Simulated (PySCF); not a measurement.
Geometries of 2 isomers of C3H5F3O, from PBE0-D3(BJ)/def2-SVP geometry optimisation, gas phase in PySCF 2.14.0. One conformer each, no zero-point energy, no frequencies.

Task: Which is lower in electronic energy at this level?
A.
```xyz
12
angstrom
O      0.586   -1.570    1.693
C      0.762   -0.639    0.666
C     -0.563   -0.062    0.181
C     -0.413    0.931   -0.938
F     -1.600    1.378   -1.356
F      0.306    1.997   -0.560
F      0.209    0.391   -1.994
H      0.264   -1.106    2.472
H      1.440    0.187    0.956
H      1.249   -1.170   -0.166
H     -1.219   -0.872   -0.168
H     -1.085    0.454    1.003
```
B.
```xyz
12
angstrom
C      1.348   -0.005   -0.400
C     -0.120    0.342   -0.311
O     -0.252    1.578    0.324
C     -0.904   -0.717    0.454
F     -0.940   -1.871   -0.217
F     -2.173   -0.307    0.625
F     -0.400   -0.960    1.661
H      1.494   -0.981   -0.881
H      1.867    0.765   -0.987
H      1.784   -0.029    0.608
H     -0.566    0.347   -1.327
H     -1.189    1.799    0.367
```

Result: B. That is `[C@H](C(F)(F)F)(O)C` (CF3CH(OH)CH3), 3.1 kcal/mol below the other.

```csv
SMILES,atoms numbered as above,E (Eh),relative (kcal/mol),relative (kJ/mol),dipole (D)
C[C@H](O)C(F)(F)F,[CH3:1][C@H:2]([OH:3])[C:4]([F:5])([F:6])[F:7],-491.23160,0.0,0.0,1.51
OCCC(F)(F)F,[OH:1][CH2:2][CH2:3][C:4]([F:5])([F:6])[F:7],-491.22666,3.1,13.0,1.91
```

Cost: of two timed runs behind this (PBE0-D3(BJ)/def2-SVP geometry optimisation; inputs of 12 atoms), the shorter needed 35 s of wall time and the longer 40 s, on one thread (processor not recorded).
